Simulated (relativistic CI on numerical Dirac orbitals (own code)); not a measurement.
**One change at a time: Og LXI**

Base calculation: Dirac-Coulomb-Breit CI, KLI orbitals optimised for each configuration, model QED, unscaled Slater integrals.

Configurations in the expansion (outside the closed core [Ar] 3d10): 4s²4p⁶4d¹⁰4f¹², 4s²4p⁶4d⁹4f¹³, 4s²4p⁶4d¹⁰4f¹¹5s, 4s²4p⁶4d⁸4f¹⁴, 4s²4p⁶4d¹⁰4f¹⁰5s², 4s²4p⁵4d¹⁰4f¹³, 4s²4p⁶4d¹⁰4f¹¹5p, 4s²4p⁶4d¹⁰4f¹⁰5s5p, 4s²4p⁶4d⁹4f¹²5s, 4s²4p⁶4d⁸4f¹³5s, 4s²4p⁴4d¹⁰4f¹⁴, 4s4p⁶4d¹⁰4f¹³, 4s²4p⁶4d¹⁰4f¹¹5f, 4s²4p⁵4d¹⁰4f¹¹5s², 4p⁶4d¹⁰4f¹⁴, 4s4p⁶4d⁹4f¹⁴. Levels of other configurations are missing.

The lowest level and the first level of each name with at least 55 % of one term (blank where a level has no safe partner in the second run):

```tsv
Level	Base (eV)	Shift (eV)
4s²4p⁶4d¹⁰4f¹² ³H6	0.000	0.000
4s²4p⁶4d¹⁰4f¹² ³F4	2.222	-0.188
4s²4p⁶4d¹⁰4f¹² ³H5	50.300	+0.123
4s²4p⁶4d¹⁰4f¹² ³F3	54.181	-0.202
4s²4p⁶4d¹⁰4f¹² ³P2	62.216	-0.965
4s²4p⁶4d¹⁰4f¹² ¹I6	63.551	-1.289
4s²4p⁶4d¹⁰4f¹² ³P1	67.693	-1.468
4s²4p⁶4d¹⁰4f¹² ³H4	103.296	+0.010
4s²4p⁶4d¹⁰4f¹¹5s ⁵I°8	498.947	+0.971
4s²4p⁶4d¹⁰4f¹¹5s ³D°3	519.742	-0.886
4s²4p⁶4d¹⁰4f¹¹5s ⁵I°7	549.591	+1.107
4s²4p⁶4d¹⁰4f¹¹5s ³P°0	565.610	-0.343
4s²4p⁶4d⁹4f¹³ ³H°6	566.578	+1.164
4s²4p⁶4d¹⁰4f¹¹5s ³I°6	566.791	-0.631
4s²4p⁶4d¹⁰4f¹¹5s ³L°9	568.044	-0.886
4s²4p⁶4d¹⁰4f¹¹5s ¹I°6	568.265	-0.781
4s²4p⁶4d⁹4f¹³ ³F°4	569.346	+0.929
4s²4p⁶4d¹⁰4f¹¹5s ⁵D°4	569.729	-0.697
4s²4p⁶4d⁹4f¹³ ¹D°2	581.024	-0.163
```

At this charge energies of transitions that change n are usually good to better than 1 %, and those within a shell (Δn = 0) to a few per cent.

(1) One thing was changed in a second run, which moved the levels as shown. Which?
A. Breit term removed
B. QED terms removed
C. only the first 3 configurations
D. valence Slater integrals scaled by 0.9
E. configuration mixing switched off

## Answers

(1) D. Valence Slater integrals scaled by 0.9. Scaling acts on the splittings between terms and on the mixing, and leaves the fine structure of pure LS terms nearly alone; in jj coupling it moves the levels of one term differently.

LS names give the leading component of a level, which can be under half, so a name can repeat, a term be missing and a line seem to break the LS rules.

Time and hardware: two timed runs behind this took 2.8 s of wall time each, on one thread (processor not recorded).
